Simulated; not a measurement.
PBE against PBE0 for C3H8Si (SMILES C/C=C\[SiH3]), multiplicity 1. Each level is taken at its own relaxed geometries (where no basis is named, def2-TZVP; DFT functionals carry a dispersion term only where D3 is named).

The structure compared is the lowest at PBE0 among those that both levels reach and that pass the checks made (modes over 15 cm⁻¹, clear bonding, no singlet with degenerate open orbitals and, where defined, T1 under 0.022 for singlets or 0.03 for open shells and <S²> within 0.1 of the pure value). Its geometry at PBE0:

```xyz
12

C     -1.1021    -1.2322     0.4516
C     -1.1470     0.2248     0.1474
C     -0.1302     1.0183    -0.1958
Si     1.6680     0.5974    -0.4121
H     -0.0978    -1.6470     0.3691
H     -1.4726    -1.4223     1.4641
H     -1.7609    -1.7842    -0.2266
H     -2.1394     0.6711     0.2209
H     -0.3771     2.0644    -0.3776
H      1.9675    -0.8356    -0.1575
H      2.4929     1.4195     0.5154
H      2.0987     0.9258    -1.7990
```
Charge 0, spin multiplicity 1.

| quantity | PBE | PBE0 | PBE − PBE0 |
|---|---|---|---|
| shortest C–C bond (Å) | 1.345 | 1.335 | +0.011 |
| longest C–C bond (Å) | 1.496 | 1.489 | +0.007 |
| mean C–H bond (Å) | 1.100 | 1.092 | +0.008 |
| mean C–Si bond (Å) | 1.868 | 1.859 | +0.009 |
| mean Si–H bond (Å) | 1.497 | 1.488 | +0.009 |
| highest mode (cm⁻¹) | 3065 | 3153 | -88 |
| harmonic zero-point energy (kcal/mol) | 57.81 | 59.67 | -1.86 |

The ab initio and DFT runs are restricted. Only some starts were tried; other isomers or loose complexes may lie lower. Modes are matched by rank, not by symmetry. 

PBE0 is itself an approximate functional, so these are differences between two approximations. Differences are taken before rounding.
Bonds are judged by distance (1.2 times the sum of covalent radii, 1.32 for bridging hydrogen, 1.5 where pieces are held stiffly; atoms across a flat four-ring of two O, N, S or halogen bridges, and doubly bridged s-block atoms, are not joined).
